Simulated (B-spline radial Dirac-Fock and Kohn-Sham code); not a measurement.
**How the binding energies of At⁴⁸⁺ add up**

System: the At⁴⁸⁺ ion in the configuration [Kr] 4d1; nuclear rms radius 5.5391 fm (A = 210).

Level of theory: Dirac-Fock energy differences between relaxed states, corrected for Breit and QED terms; a radial finite-basis atomic code. Electron correlation is not included. Energies are counted from the vacuum level.

All terms are in eV, carry their sign (relaxation lowers the binding energy) and add up to the binding energy; ⟨r⟩ is the mean radius of the orbital in the initial state.

| subshell | −ε (Koopmans) | relaxation | Gaunt | retardation | self-energy | vacuum polarisation | binding energy | ⟨r⟩ (bohr) |
| --- | --- | --- | --- | --- | --- | --- | --- | --- |
| K (1s) | 98838.5 | -62.86 | -407.07 | 39.14 | -249.52 | 55.87 | 98214.0 | 0.015 |
| L1 (2s) | 20076.8 | -25.18 | -48.64 | 3.77 | -38.80 | 8.26 | 19976.2 | 0.064 |
| L2 (2p1/2) | 19373.6 | -30.07 | -80.84 | 8.08 | -2.02 | 0.69 | 19269.4 | 0.052 |
| L3 (2p3/2) | 16766.9 | -25.71 | -53.54 | 11.99 | -3.35 | -0.27 | 16696.0 | 0.061 |
| M1 (3s) | 6733.4 | -5.99 | -10.35 | 0.85 | -9.33 | 1.95 | 6710.5 | 0.163 |
| M2 (3p1/2) | 6423.2 | -6.86 | -16.90 | 1.52 | -0.70 | 0.18 | 6400.5 | 0.154 |
| M3 (3p3/2) | 5809.4 | -5.66 | -11.05 | 2.58 | -0.90 | -0.08 | 5794.3 | 0.169 |
| M4 (3d3/2) | 5318.3 | -7.59 | -7.83 | 0.76 | 0.63 | -0.09 | 5304.1 | 0.147 |
| M5 (3d5/2) | 5189.6 | -7.07 | -5.64 | 0.83 | 0.30 | -0.09 | 5177.9 | 0.152 |
| N1 (4s) | 3123.7 | -0.81 | -3.39 | 0.35 | -2.99 | 0.63 | 3117.5 | 0.330 |
| N2 (4p1/2) | 2976.9 | -0.93 | -5.34 | 0.54 | -0.22 | 0.06 | 2971.0 | 0.326 |
| N3 (4p3/2) | 2779.3 | -0.76 | -3.53 | 0.91 | -0.29 | -0.03 | 2775.6 | 0.349 |
| N4,5 (4d) | 2554.0 | -0.83 | -1.93 | 0.35 | 0.13 | -0.03 | 2551.7 | 0.342 |

For the deepest level, K (1s), the Breit terms make up -0.375 % of the binding energy, QED -0.197 % and orbital relaxation -0.064 %.

Spin-orbit splittings: 2p 2573.4 eV, 3p 606.1 eV, 3d 126.2 eV, 4p 195.5 eV.

Going to the tabulated ground configuration of the next ion removes an electron from N4,5 (4d), computed at 2551.7 eV. NIST lists 2576 ± 4 eV as the ionisation energy of this species (theoretical), +24.26 eV from the computed value. Where a p, d or f shell is open in either ion the computed value averages over both j values and all terms, while the table refers to the lowest levels; that difference holds spin-orbit splitting (largest in heavy or highly charged ions), term energies where several electrons share open shells, and correlation, and it can reach 10 % or more.
